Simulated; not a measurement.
A geometry optimisation was started from the structure below. C2H6F2Si (intended: SMILES C[SiH2]C(F)F), torsions set: C1-Si2-C3-F4 = 120 deg, H6-C1-Si2-C3 = 120 deg.

```xyz
11

C     -0.8690     0.5568     1.2104
Si     0.6690     0.2224     0.2060
C      0.2199    -0.7301    -1.3361
F      0.5832    -0.0006    -2.4517
F      0.8847    -1.9412    -1.3408
H     -0.7639     0.0938     2.2130
H     -1.7490     0.1230     0.6930
H     -1.0076     1.6519     1.3211
H      1.6150    -0.5658     1.0094
H      1.2924     1.4991    -0.1721
H     -0.8746    -0.9095    -1.3524
```
Charge 0, spin multiplicity 1.

Q: Where does a relaxation with PBE-D3(BJ)/def2-TZVP, restricted take it?

A: After 6 energy evaluations the energy has fallen by 3.23 kcal/mol and the intended bonds are there. The end point (Cs): saddle of order 2, 158i, 62i cm⁻¹. The set torsions now read 121, 120°. The lowest imaginary mode moves mainly H6, H8, H7. The symmetry of the start probably held the run here.
Pushed off the saddle, the structure relaxes by a further 3.17 kcal/mol and now the bonds are those of the previous point (now against before: another conformation, C–Si–C–F torsions 58/176° against 120/121°). The end point (C1): minimum. The set torsions now read 58, -179°.

Final geometry:
```xyz
11

C     -0.8606     0.7210     1.1623
Si     0.6765    -0.0173     0.3813
C      0.2255    -0.7277    -1.3568
F     -0.3154     0.2807    -2.1479
F      1.3593    -1.1954    -2.0022
H     -0.6271     1.1569     2.1439
H     -1.6376    -0.0431     1.3069
H     -1.2711     1.5144     0.5222
H      1.2151    -1.1553     1.1889
H      1.7459     1.0026     0.1664
H     -0.5075    -1.5556    -1.3545
```

Another start of this set ends 0.42 kcal/mol lower at this level (same bonds; that end against this one: another conformation, C–Si–C–F torsions 59° against 58/176°; Cs). Bonds are judged by distance (1.2 times the sum of covalent radii, 1.32 for bridging hydrogen, 1.5 where pieces are held stiffly; atoms across a flat four-ring of two O, N, S or halogen bridges, and doubly bridged s-block atoms, are not joined).
